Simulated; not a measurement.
Isolated molecules relaxed with PBE0-D4/def2-TZVP; ΔE leaves out vibrations. CBS: MP2 limit from def2 TZ/QZ plus the TZ coupled-cluster correction, frozen cores. This one scheme is used for every species. Functionals use def2-TZVPP. For Ga outer-core shells are correlated without core-valence functions, which leaves a few kJ/mol of doubt a bond. Scalar relativity is left out up to krypton. Each species was taken in one conformer, which may not be the lowest.

Reaction (formal hydrolysis of a Ga–C bond): `C[CH](C)[Ga]([OH])[SH]` + H₂O → `[OH][Ga]([OH])[SH]` + `CCC`

| level | ΔE (eV) |
| --- | --- |
| B2PLYP | -0.87 |
| r2SCAN | -0.83 |

Problem. What does CCSD(T)/CBS give? (Best estimate.)

Solution. The program gave: -0.69 eV. The listed levels differ from it by -0.18, -0.14 eV.

Largest T1 diagnostic among the species: 0.014.

The D4 term adds +0.13 eV with B3LYP and +0.08 eV with PBE0; it sums over pairs of atoms, weighted by their polarisabilities, and B3LYP, whose exchange is more repulsive, gets the larger term. In def2-TZVPP, CCSD(T) changes the Hartree–Fock value by +0.30 eV (the triples alone add +0.04 eV) and MP2 changes it by +0.32 eV.

B3LYP here is the variant with VWN-RPA as its local correlation; programs differ in this.

CCSD(T)/CBS has its own doubt, a few kJ/mol and more with outer-core shells, so smaller differences from it don't rank the levels.

Wall-clock times of runs on species here (3 to 15 atoms): PBE0-D4/def2-TZVPP single point (4 runs), 0.2 to 9.5 s each on 2 threads, plus one NVIDIA H100 GPU for one of the runs; PBE0-D4/def2-TZVP vibrational analysis (2 runs), 0.8 s to 1.7 min each on 2 threads. The processor was AMD EPYC 7R13 (where recorded). Some hosts and some GPUs were shared, and the program was a development build.
